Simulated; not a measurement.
Neutral silicon, 14 electrons, occupied as [Ne] 3s1.5 3p2 4s0.5 (fractional occupations, a model configuration).

All-electron calculation, scalar-relativistic Kohn-Sham, PBE, spin-polarised, spherical densities, finite nucleus; open shells are filled with parallel spins first; Fermi nuclear charge, rms radius 3.1224 fm. Program: a radial shooting solver on a logarithmic mesh with Libxc functionals.

Energy parts (eV):
part                      energy
total                  -7882.877
kinetic                 7902.883
electron-nucleus      -18784.639
Hartree                 3559.933
exchange-correlation    -561.055

Orbitals (lengths in bohr, moments of r in powers of bohr; r(max) is where P^2 peaks):
orbital  occ.  eigenvalue (eV)    <r^2>   r(max)     <r>   <1/r>
1s up       1        -1788.912  0.01668  0.07261  0.1113   13.64
1s down     1        -1788.671  0.01668  0.07261  0.1113   13.64
2s up       1        -142.4524   0.3856   0.4544  0.5679   2.580
2s down     1        -142.1483   0.3852   0.4546  0.5677   2.580
2p up       3         -98.5407   0.3650   0.3877  0.5376   2.461
2p down     3         -98.1769   0.3640   0.3880  0.5372   2.461
3s up       1         -13.9275    5.078    1.770   2.096  0.6448
3s down   0.5         -11.3630    5.169    1.737   2.105  0.6502
3p up       2          -6.7783    7.730    2.068   2.557  0.5233
3p down     0          -4.3246    8.679    2.078   2.687  0.5063
4s up     0.5          -1.3458    61.49    6.189   7.314  0.1767

The highest occupied level is 4s up at -1.346 eV. The configuration is held as typed, so some empty levels lie below it. Spin moment in Bohr magnetons: 3.

The run behind this took 0.16 s of wall time on one thread (processor not recorded).
